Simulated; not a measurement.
Species: At. Configuration: [Hg] 6p5.

All-electron calculation, scalar-relativistic Kohn-Sham, OLYP, spin-unpolarised, spherical densities, finite nucleus; Fermi nuclear charge, rms radius 5.5391 fm. Program: a radial shooting solver on a logarithmic mesh with Libxc functionals.

Energy parts (hartree):
| part | energy |
|---|---|
| total | -22867.6920 |
| kinetic | 26104.8151 |
| electron-nucleus | -57280.0638 |
| Hartree | 8726.6067 |
| exchange-correlation | -419.0500 |

Orbitals (lengths in bohr, moments of r in powers of bohr; r(max) is where P^2 peaks; r(90%) holds 90 % of the orbital's charge):
orbital,occ.,eigenvalue (hartree),r(max),<1/r>,r(90%)
1s,2,-3522.347,0.009304,107.2,0.0281
2s,2,-638.9520,0.05434,25.21,0.100
2p,6,-543.7493,0.04556,21.86,0.0961
3s,2,-155.9663,0.1533,9.337,0.243
3p,6,-128.9392,0.1542,8.374,0.252
3d,10,-102.5938,0.1256,7.837,0.237
4s,2,-36.74726,0.3434,4.042,0.520
4p,6,-27.88811,0.3635,3.614,0.562
4d,10,-18.01323,0.3682,3.258,0.603
4f,14,-7.19967,0.3270,2.887,0.656
5s,2,-6.86732,0.7356,1.743,1.12
5p,6,-4.30879,0.8190,1.501,1.28
5d,10,-1.46626,0.9633,1.174,1.66
6s,2,-0.70799,1.712,0.6629,2.82
6p,5,-0.23858,2.168,0.4866,3.94

The highest occupied level is 6p at -6.492 eV. Summed over all electrons, <r^2> = 76.19 bohr^2, which gives a Langevin (diamagnetic) susceptibility term of -60.3 x 10^-6 cm^3/mol. The density falls to 0.001 e/bohr^3 at r = 4.64 bohr. For comparison, the ionisation energy in NIST's Atomic Spectra Database is 9.318 eV (measured). In exact Kohn-Sham theory the highest level is minus the ionisation energy, but local and semilocal functionals leave it too shallow, through self-interaction and a potential that decays too fast; potentials with the right tail come closer.

Beside tabulated values, note that spin-unpolarised runs miss the spin-polarisation part of the exchange energy of open shells, and scalar-relativistic runs lack spin-orbit coupling.

Timing: the run behind this took 0.16 s on one thread of Arm Neoverse V2. The host was shared with other jobs.
